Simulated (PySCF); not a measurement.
Compound: Zr(C5H4Me)H3, C6H10Zr (singlet state).
Z-matrix (Å and degrees, PBE0-D3(BJ)/def2-SVP geometry), rows numbered from 1:
```
Zr
C   1  2.4800
C   2  1.4937  1  119.34
C   2  1.4207  1   73.03  3   122.62
C   4  1.4178  1   72.82  2  -115.56
C   5  1.4136  1   73.44  4  -115.14
C   6  1.4182  1   73.55  5  -115.03
H   3  1.0992  2  111.25  1   -60.75
H   3  1.1023  2  110.38  1   179.60
H   3  1.0997  2  111.36  1    60.28
H   4  1.0885  1  119.59  2   122.09
H   5  1.0899  1  117.46  4   122.70
H   6  1.0891  1  118.03  5   122.04
H   7  1.0889  1  119.18  2  -121.76
H   1  1.8655  2   86.26  4   174.39
H   1  1.8659  2   90.93  4    61.24
H   1  1.8678  2  136.00  4   -65.83
```

The closed-shell ground state was solved at several levels (PySCF, density fitting, gas phase). Atoms past krypton carry effective core potentials; spin–orbit coupling is left out.

| level | basis functions | total energy (Eh) | HOMO (eV) | LUMO (eV) | gap (eV) | dipole (D) |
| --- | --- | --- | --- | --- | --- | --- |
| PBE0/pcSseg-1 (def2-TZVP on Zr) | 192 | -281.3561 | -7.51 | -1.59 | 5.92 | 1.77 |
| wB97X-D/def2-SVPD | 234 | -281.4473 | -9.29 | 0.08 | 9.37 | 1.95 |

(1) What might wB97X-D/pcSseg-1 (def2-TZVP on Zr) (192 basis functions) give for the same quantities?

(2) How far do the dipole and the HOMO energy spread over the levels?

Answers

(1) Total energy -281.5839 Eh, HOMO -9.31 eV, LUMO 0.05 eV, gap 9.36 eV, dipole 1.82 D.

(2) The dipole runs from 1.77 to 1.95 D (mean 1.85 D) and the HOMO from -9.31 to -7.51 eV.

Note: wB97X-D ran without an empirical dispersion term, which enters the total energy and its gradient alone.

Wall-clock times with 17 atoms in the input: wB97X-D/pcSseg-1 Zr:def2-TZVP NMR shielding, 39 s; PBE0/pcSseg-1 Zr:def2-TZVP NMR shielding, 40 s; TDDFT wB97X-D/def2-SVPD, 68 s. They ran on one thread of Arm Neoverse V1. The times give a sense of scale, and aren't a controlled comparison. The hosts were shared with other jobs, which can slow a run.
